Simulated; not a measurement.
`[NH2][Sn]([NH2])([Cl])[Cl]`. Charge 0, multiplicity 1. Sn takes the def2 core potential.

```xyz
9

N     1.341   -0.396    1.084
Sn   -0.297   -0.348   -0.054
N    -0.443    1.444   -0.920
Cl   -0.067   -2.153   -1.495
Cl   -2.314   -0.631    1.059
H     1.585   -1.332    1.382
H     1.281    0.198    1.902
H    -1.352    1.606   -1.335
H     0.267    1.612   -1.622
```

Question: What are the harmonic wavenumbers in cm⁻¹ at PBE0-D4/def2-TZVP (finite differences of forces, unscaled)? (An estimate is asked.)

Answer: the program gave: 92, 119, 131, 146, 147, 159, 240, 366, 377, 556, 558, 662, 671, 873, 883, 1561, 1563, 3543, 3544, 3643, 3644.

Question: Is this a minimum?

Answer: Yes, all 21 modes are real.

Question: Give the ideal-gas thermochemistry at 298.15 K and 1 bar (rigid rotor, harmonic oscillator; point group C2, symmetry number 2).

Answer: Zero-point energy 140.4 kJ/mol; H(298) − E = 166.0 kJ/mol; entropy 390.4 J/(mol·K), of which translation 176.2, rotation 115.0, vibration 99.1; G(298) − E = 49.7 kJ/mol. Modes under 100 cm⁻¹ are hindered rotations or soft bends, so the harmonic entropy is rough.

Question: Rotational constants (cm⁻¹)?

Answer: 0.06647, 0.0495, 0.04086.

Wall-clock times of runs on this molecule (9 atoms): PBE0-D4/def2-TZVP relaxation, 2 min; PBE0-D4/def2-TZVP vibrational analysis, 8.9 min. They ran on 4 threads of AMD EPYC. The hosts were shared, and the program was a development build.
